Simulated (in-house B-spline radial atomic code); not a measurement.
The outermost shell (largest non-relativistic mean radius) with and without relativity; Dirac values are averaged over j. Computed with an all-electron radial atomic-structure program (B-spline basis): non-relativistic Hartree-Fock and Dirac-Hartree-Fock, averages of the configuration (point nuclei without relativity, finite nuclei with it).

For ions that NIST doesn't list, the configuration is carried over from the isoelectronic series.

| ion | configuration | outermost shell | radius non-relativistic (bohr) | radius Dirac (bohr) | radius change (%) | level non-relativistic (eV) | level Dirac (eV) | spin-orbit splitting (eV) |
| --- | --- | --- | --- | --- | --- | --- | --- | --- |
| Ni3+ | [Ar] 3d7 | 3d | 0.88164 | 0.88508 | 0.39017 | -58.580 | -58.196 | 0.28375 |
| Ga3+ | [Ar] 3d10 | 3d | 0.77384 | 0.77692 | 0.39824 | -65.530 | -65.041 | 0.5344 |
| Br3+ | [Ar] 3d10 4s2 4p2 | 4p | 1.79 | 1.7815 | -0.47378 | -45.541 | -45.656 | 0.70495 |
| Nb3+ | [Kr] 4d2 | 4d | 1.6983 | 1.7147 | 0.96946 | -36.851 | -36.359 | 0.1974 |
| Sn3+ | [Kr] 4d10 5s1 | 5s | 2.2551 | 2.177 | -3.4654 | -37.954 | -39.426 | - |
| Tb3+ | [Xe] 4f8 | 5p | 1.5555 | 1.5141 | -2.6571 | -57.721 | -59.286 | 5.1009 |
| Ho3+ | [Xe] 4f10 | 5p | 1.5113 | 1.4662 | -2.9896 | -59.390 | -61.268 | 5.8103 |
| W3+ | [Xe] 4f14 5d3 | 5d | 1.7219 | 1.7522 | 1.7552 | -37.783 | -36.609 | 0.81743 |
| Os3+ | [Xe] 4f14 5d5 | 5d | 1.5757 | 1.6001 | 1.5476 | -42.185 | -40.901 | 1.195 |
| Po3+ | [Xe] 4f14 5d10 6s2 6p1 | 6p | 2.4712 | 2.3824 | -3.5938 | -33.632 | -34.542 | 3.5354 |
| Fr3+ | [Xe] 4f14 5d10 6s2 6p4 | 6p | 2.1525 | 2.076 | -3.556 | -40.731 | -41.898 | 5.8209 |
| Pa3+ | [Rn] 5f2 | 6p | 1.9079 | 1.8206 | -4.5747 | -47.898 | -50.343 | 9.2279 |
| Es3+ | [Rn] 5f10 | 6p | 1.6844 | 1.5626 | -7.2324 | -54.608 | -60.264 | 16.274 |
| Ds3+ | [Rn] 5f14 6d5 7s2 | 7s | 2.7759 | 2.2639 | -18.444 | -31.343 | -39.754 | - |

Run times: 28 timed runs behind this took 0.04 to 2.4 s of wall time each (median 0.62 s), on one thread (processor not recorded).
